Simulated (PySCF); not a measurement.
Compound: ZrCp2Cl2, C10H10Cl2Zr (singlet state).
Geometry (PBE0-D3(BJ)/def2-SVP, Å), atoms numbered from 1 in this order:
```xyz
23
C10H10Cl2Zr angstrom
Zr     0.684   -0.003    0.001
C     -1.335    0.221    1.475
C     -0.419    1.207    1.901
C      0.701    0.545    2.472
C      0.480   -0.842    2.385
C     -0.768   -1.051    1.743
H     -2.308    0.404    1.020
H     -0.545    2.285    1.811
H      1.591    1.030    2.868
H      1.170   -1.621    2.702
H     -1.221   -2.018    1.527
C     -1.185   -0.634   -1.533
C     -0.024   -1.189   -2.111
C      0.818   -0.124   -2.518
C      0.160    1.091   -2.220
C     -1.068    0.784   -1.593
H     -2.029   -1.193   -1.131
H      0.208   -2.250   -2.193
H      1.809   -0.225   -2.959
H      0.556    2.089   -2.396
H     -1.807    1.506   -1.250
Cl     2.266    1.821   -0.002
Cl     2.263   -1.832   -0.002
```

Level of theory: PySCF, PBE0-D3(BJ)/def2-SVP geometry optimisation, gas phase, def2 core potentials past Kr.

(1) Which atoms are bound to Zr1, and at what distances?

(2) List the angles at Zr1, the widest 15.

(3) Describe the arrangement about Zr1 in numbers.

(4) What are the other bond lengths?

(5) Give some angles away from the centre.

(6) What are the rotational constants (commonest isotopes, rigid rotor)?

Answers

(1) 12 atoms: Cl22 2.415 Å, Cl23 2.415 Å, C16 2.496 Å, C6 2.498 Å, C12 2.498 Å, C3 2.508 Å, C2 2.510 Å, C13 2.523 Å, C14 2.525 Å, C15 2.530 Å, C4 2.532 Å, C5 2.536 Å. The nearest atom not counted as bound is H11, at 3.16 Å (others tie with it).

(2) 
```json
{"angle": "C4–Zr1–C14", "degrees": "169.7", "distance of the outer atoms (Å)": "5.04"}
{"angle": "C5–Zr1–C15", "degrees": "162.1", "distance of the outer atoms (Å)": "5.00"}
{"angle": "C5–Zr1–C14", "degrees": "157.9", "distance of the outer atoms (Å)": "4.97"}
{"angle": "C4–Zr1–C13", "degrees": "157.0", "distance of the outer atoms (Å)": "4.95"}
{"angle": "C3–Zr1–C14", "degrees": "143.3", "distance of the outer atoms (Å)": "4.78"}
{"angle": "C4–Zr1–C15", "degrees": "139.9", "distance of the outer atoms (Å)": "4.75"}
{"angle": "C3–Zr1–C13", "degrees": "137.5", "distance of the outer atoms (Å)": "4.69"}
{"angle": "C6–Zr1–C14", "degrees": "134.9", "distance of the outer atoms (Å)": "4.64"}
{"angle": "C6–Zr1–Cl22", "degrees": "134.3", "distance of the outer atoms (Å)": "4.53"}
{"angle": "C16–Zr1–Cl23", "degrees": "134.2", "distance of the outer atoms (Å)": "4.52"}
{"angle": "C12–Zr1–Cl22", "degrees": "132.8", "distance of the outer atoms (Å)": "4.50"}
{"angle": "C6–Zr1–C15", "degrees": "132.3", "distance of the outer atoms (Å)": "4.60"}
{"angle": "C4–Zr1–C12", "degrees": "131.2", "distance of the outer atoms (Å)": "4.58"}
{"angle": "C3–Zr1–Cl23", "degrees": "130.8", "distance of the outer atoms (Å)": "4.48"}
{"angle": "C5–Zr1–C16", "degrees": "130.4", "distance of the outer atoms (Å)": "4.57"}
```

(3) Angles from 32.3° to 169.7°. Some of the bound atoms are bonded to each other. The Zr–C distances aren't all alike: 2.496 to 2.536 Å.

(4) C2–C3 and 4 like bonds 1.411 Å; C2–C6 and 4 like bonds 1.420 Å. (A selection.)

(5) Zr1–C2–C3 73.6°, C3–C2–C6 108.0°, Zr1–C3–C4 74.5°, Zr1–C5–C6 72.2°.

(6) A = 693.3, B = 570.2, C = 548.3 MHz: an asymmetric top.

Point group: C1 (no symmetry element, even within 0.4 Å). Charge 0, singlet. No PBE0-D3(BJ)/def2-SVP frequencies stand behind this structure, so it isn't proved a minimum.

Hardware: one thread of an Arm Neoverse V2, no GPU, shared host with 96 logical CPUs at a one-minute load of 58. Cost: 14 min of wall time, 1.7 GiB resident at most. These figures are those of the optimisation.
